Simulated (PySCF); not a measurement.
## TDDFT excited states: C7H10Si

C7H10Si.
InChI=1S/C7H10Si/c1-3-7-5-6-8(7)4-2/h1,4,7-8H,2,5-6H2/t7-,8-/m1/s1

Theory: TDDFT PBE0/def2-SVPD, vertical, gas phase, core orbitals frozen in the response (PySCF 2.14.0, density-fitted response routines). One conformer (not necessarily the lowest) at the GFN2-xTB geometry, without solvent, vibrations or thermal averaging. Torsions of this conformer, `[CH:1]#[C:2][C@@H:3]1[CH2:4][CH2:5][Si@H:6]1[CH:7]=[CH2:8]`: C5–Si6–C7–C8 -138°.

| state | E (eV) | E (hartree) | f | main configurations (H = HOMO, L = LUMO) |
| --- | --- | --- | --- | --- |
| S1 | 5.23 | 0.1922 | 0.096 | H→L (95%) |
| S2 | 5.69 | 0.2093 | 0.015 | H-1→L (92%) |
| S3 | 6.13 | 0.2252 | 0.0067 | H→L+1 (72%), H→L+6 (14%) |
| S4 | 6.25 | 0.2295 | 0.083 | H-2→L (68%), H-3→L (18%) |
| S5 | 6.58 | 0.2418 | 0.019 | H→L+2 (27%), H→L+5 (24%), H-1→L+1 (20%) |
| S6 | 6.64 | 0.2442 | 0.018 | H→L+3 (56%), H→L+4 (9%), H→L+1 (8%) |

Triplets (Tamm–Dancoff): T1 4.17 eV, H-2→L (33%), H→L (30%), H-3→L (28%); T2 4.94 eV, H→L (51%), H-2→L (16%).

The lowest singlet comes at 237 nm (505 kJ/mol) in the ultraviolet; it is of moderate strength; its leading configuration is HOMO→LUMO (95%). The lowest level is also the most intense of those listed (f = 0.096). Löwdin shares by element: HOMO carbon 70% or more, silicon 9% (atoms not listed hold the other 20%); LUMO carbon 62% or more, silicon 12%, hydrogen 4% or more (atoms not listed hold the other 21%). The listed states span 1.41 eV, and the widest gap between neighbours is 0.46 eV (S1 to S2). Orbital energies (eV): HOMO-3 -8.58, HOMO-2 -8.03, HOMO-1 -7.41, HOMO -6.85, LUMO -0.78, LUMO+1 0.63, LUMO+2 0.81. Weighted by f, the mean energy of these states is 5.85 eV. Only the lowest 6 singlets were computed, as vertical energies without vibronic structure.

The run took 49 s on one thread of an Arm Neoverse V1, shared host with 32 logical CPUs at a one-minute load of 13, and the process peaked at 1.1 GiB of memory.
